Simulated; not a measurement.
Polarisabilities and homonuclear dispersion coefficients (atomic units). All-electron calculation, non-relativistic Kohn-Sham, LDA (Slater exchange, Perdew-Wang correlation), spin-polarised, spherical densities, point nucleus; open shells are filled with parallel spins first. Program: a radial shooting solver on a logarithmic mesh with Libxc functionals. Response by self-consistent Sternheimer equations with the Hartree and adiabatic LDA kernel. For heavy and open-shell atoms this level of theory can miss by tens of per cent. "Uncoupled" leaves out the induced potential. Quadrupole and octupole values are given only where no p, d or f shell is open. The Sternheimer factor gamma scales a distant field gradient at the nucleus by 1 - gamma.

species,configuration,alpha1 (bohr^3),"alpha1, uncoupled",alpha2 (bohr^5),alpha3 (bohr^7),C6,C8,Sternheimer gamma,recommended alpha1
Ge3+,[Ar] 3d10 4s1,6.016,8.038,11.68,50.49,14.49,182.6,-6.92,-
Si+,[Ne] 3s2 3p1,18.89,31.25,-,-,98.98,-,-,-
Al+,[Ne] 3s2,23.48,40.45,126.4,1085,117.0,3844,-0.739,-
Cr,[Ar] 3d5 4s1,68.31,106.3,-,-,561.7,-,-,83 +/- 12
Cr+,[Ar] 3d5,14.10,17.31,-,-,53.18,-,-,-
P,[Ne] 3s2 3p3,27.91,41.96,-,-,208.0,-,-,25 +/- 1

Recommended values: Schwerdtfeger and Nagle, table of static dipole polarisabilities (2023 update), measured or computed.

Cost: 6 timed runs behind this took 0.72 to 7.1 s of wall time each (median 1.1 s), on one thread (processor not recorded).
